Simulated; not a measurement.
Geometry optimisation, RKS r2SCAN-D4/def2-SVP.

input.yaml

```yaml
crystal:
  periodic: [false, false, false]
  atoms:
    - { symbol: "N", position_ang: [-0.5243, -1.3226, 0.5951] }
    - { symbol: C, position_ang: [0.3539, -0.3356, -0.0264] }
    - { symbol: O, position_ang: [1.3548, -0.0466, 0.8686] }
    - { symbol: F, position_ang: [0.9594, -0.8697, -1.1899] }
    - { symbol: Al, position_ang: [-0.6189, 1.3538, -0.4996] }
    - { symbol: Cl, position_ang: [-1.6122, 2.5393, 1.1137] }
    - { symbol: H, position_ang: [-1.44551, -0.83176, 0.74368] }
    - { symbol: H, position_ang: [-0.14411, -1.5973, 1.46198] }
    - { symbol: H, position_ang: [2.0949, 0.4535, 0.4188] }
    - { symbol: H, position_ang: [-0.6812, 1.8649, -1.9727] }
basis:
  gaussian: { orbitals: def2-SVP }
hamiltonian:
  xc: r2scan
  dispersion: d4
relax:
  f_tol: 0.015
  max_steps: 40
```

Run as:

```bash
$ dft run input.yaml --threads 2 --pin off --max-ram 3072MiB --backend cpu --events-out ev --progress --plain --runs-dir out
```

Task: Where does it end, and by what steps?

Result: It did not converge within its limit. After 39 steps the energy has fallen by 1.882 eV; H9 moved furthest, 1.63 Å. Parted: C2–O3 (1.37 → 2.94 Å). Joined: O3–Al5 (2.78 → 1.72 Å).

```
step  energy less start (eV)  largest force component (eV/Å)  accepted
   0                  0.0000                           2.214       yes
   2                 -0.3864                           0.521       yes
   4                 -0.4681                           0.817       yes
   6                 -0.5207                           0.249       yes
   8                 -0.5344                           0.066       yes
  10                 -0.5376                           0.064       yes
  12                 -0.5392                           0.076       yes
  14                 -0.5410                           0.099       yes
  16                 -0.5423                           0.064       yes
  18                 -0.5431                           0.042       yes
  20                 -0.5439                           0.042       yes
  22                 -0.5460                           0.083       yes
  24                 -0.5551                           0.406       yes
  26                 -0.7351                           0.915       yes
  28                 -0.9904                           1.086       yes
  30                 -1.4206                           1.032       yes
  32                 -1.6456                           1.313       yes
  34                 -1.7667                           1.205       yes
  36                 -1.8608                           0.420       yes
  38                 -1.8765                           0.246       yes
  39                 -1.8822                           0.190       yes
```

```xyz
10
Properties=species:S:1:pos:R:3
N -0.882 -1.363 0.721
C -0.080 -0.812 -0.141
O 1.659 1.473 0.486
F 0.636 -1.683 -0.812
Al 0.127 1.274 -0.279
Cl -1.565 1.638 1.070
H -1.469 -0.700 1.249
H -0.944 -2.372 0.874
H 2.360 2.032 0.130
H -0.106 1.720 -1.786
```

Time of the run: 110 s on 2 threads of AMD EPYC 9R14 (Zen 4) (shared host), peak memory 0.26 GiB.
